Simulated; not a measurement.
Calculated with an electronic-structure code (gas phase, PBE0-D4/def2-TZVP geometries, no zero-point term in ΔE). CCSD(T)/CBS is the MP2 limit (def2-TZVPP, def2-QZVPP) plus CCSD(T) − MP2 in def2-TZVPP, frozen cores. Functionals use def2-TZVPP. def2 core potentials past Kr. For Te outer-core shells are correlated without core-valence functions, which leaves a few kJ/mol of doubt a bond. Each species was taken in one conformer, which may not be the lowest.

`C[SiH2][SiH2][SiH2]F` + H₂Te → `C[SiH2][TeH]` + `F[SiH2][SiH3]`  (cleavage of the Si–Si bond)

`C[SiH2][SiH2][SiH2]F`:

Z-matrix (Å, degrees):
```
C
Si 1 1.874
H 1 1.092 2 110.5
H 1 1.092 2 110.7 3 -120.3
H 1 1.092 2 110.7 3 119.7
Si 2 2.342 1 110.3 3 -57.7
H 2 1.490 1 110.9 3 -179.3
H 2 1.490 1 110.6 3 61.4
Si 6 2.341 2 108.8 1 61.4
H 6 1.491 2 111.8 1 -179.8
H 6 1.491 2 110.8 1 -59.0
F 9 1.612 6 108.5 2 -46.5
H 9 1.487 6 111.0 2 71.1
H 9 1.487 6 113.8 2 -165.7
```

H₂Te:

Z-matrix (Å, degrees):
```
Te
H 1 1.656
H 1 1.656 2 90.4
```

`C[SiH2][TeH]`:

```xyz
9

C    -0.352   -1.076    0.517
Si   -0.269    0.344   -0.692
Te    0.675    2.422    0.328
H    -0.796   -1.954    0.041
H    -0.955   -0.806    1.386
H     0.648   -1.344    0.865
H    -1.626    0.757   -1.136
H     0.532   -0.036   -1.885
H     2.143    1.693    0.577
```

`F[SiH2][SiH3]`:

Cartesian coordinates in Å:
```
F -2.206 -0.505 -0.152
Si -0.958 0.459 -0.462
Si 0.995 -0.447 0.463
H -0.845 0.591 -1.938
H -1.262 1.792 0.120
H 0.869 -0.575 1.938
H 2.125 0.470 0.151
H 1.282 -1.784 -0.121
```

CCSD(T)/CBS gives -57.1 kJ/mol.

Problem. Another level gave -50.6 kJ/mol. Which?
A. CCSD(T)/def2-TZVPP
B. B2PLYP/def2-TZVPP
C. PBE/def2-TZVPP
D. SCS-MP2/def2-TZVPP

Solution. A. CCSD(T)/def2-TZVPP -50.6, PBE -46.1, SCS-MP2/def2-TZVPP -60.9, B2PLYP -56.6 kJ/mol.

Largest T1 diagnostic among the species: 0.012.

From PBE to PBE0 (25 % exact exchange), in def2-TZVPP and without D4, ΔE moves by −3.8 kJ/mol. The D4 term adds +3.8 kJ/mol with B3LYP and +2.7 kJ/mol with PBE0; it sums over pairs of atoms, weighted by their polarisabilities, and B3LYP, whose exchange is more repulsive, gets the larger term.

B3LYP here is the variant with VWN-RPA as its local correlation; programs differ in this.

CCSD(T)/CBS has its own doubt, a few kJ/mol and more with outer-core shells, so smaller differences from it don't rank the levels.

Wall-clock times of runs on species here (3 to 14 atoms): PBE0-D4/def2-TZVPP single point (4 runs), 0.25 to 3.3 s each on 2 threads, plus one NVIDIA H100 GPU for one of the runs; MP2/def2-QZVPP single point (3 runs), 7.5 to 25 s each on 2 threads, plus one NVIDIA H100 GPU for one of the runs; CCSD(T)/def2-TZVPP single point (4 runs), 0.75 s to 1.9 min each on 2 threads, plus one NVIDIA H100 GPU for one of the runs; PBE0-D4/def2-TZVP vibrational analysis (3 runs), 1.5 s to 2.1 min each on 2 threads. The processor was AMD EPYC 7R13 (where recorded). Some hosts and some GPUs were shared, and the program was a development build.
